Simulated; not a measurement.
B, configuration [He] 2s2 2p1.

Method: Dirac Kohn-Sham, PBE, spin-unpolarised, spherical densities, finite nucleus; open shells are shared between the two j in proportion to 2j + 1; Fermi nuclear charge, rms radius 2.406 fm; computed with a radial shooting solver on a logarithmic mesh with Libxc functionals.

Energy parts (eV):
part                     energy
total                  -669.487
kinetic                 667.220
electron-nucleus      -1547.973
Hartree                 314.649
exchange-correlation   -103.383

Orbitals (lengths in bohr, moments of r in powers of bohr; r(max) is where P^2 peaks):
orbital,occ.,eigenvalue (eV),<1/r>,<r>,<r^4>,r(max)
1s1/2,2,-180.5877,4.655,0.3294,0.05807,0.2104
2s1/2,2,-9.4430,0.7357,1.952,41.23,1.517
2p1/2,0.333333,-3.6089,0.5958,2.301,117.2,1.577
2p3/2,0.666667,-3.6057,0.5955,2.302,117.4,1.578

The highest occupied level is 2p3/2 at -3.606 eV. For comparison, the ionisation energy in NIST's Atomic Spectra Database is 8.298 eV (measured). In exact Kohn-Sham theory the highest level is minus the ionisation energy, but local and semilocal functionals leave it too shallow, through self-interaction and a potential that decays too fast; potentials with the right tail come closer. The electron density at the nucleus is 73.32 e/bohr^3. Summed over all electrons, <r^2> = 16.38 bohr^2, which gives a Langevin (diamagnetic) susceptibility term of -13 x 10^-6 cm^3/mol.

Beside tabulated values, note that spin-unpolarised runs miss the spin-polarisation part of the exchange energy of open shells.

Timing: the run behind this took 0.04 s on one thread (processor not recorded).
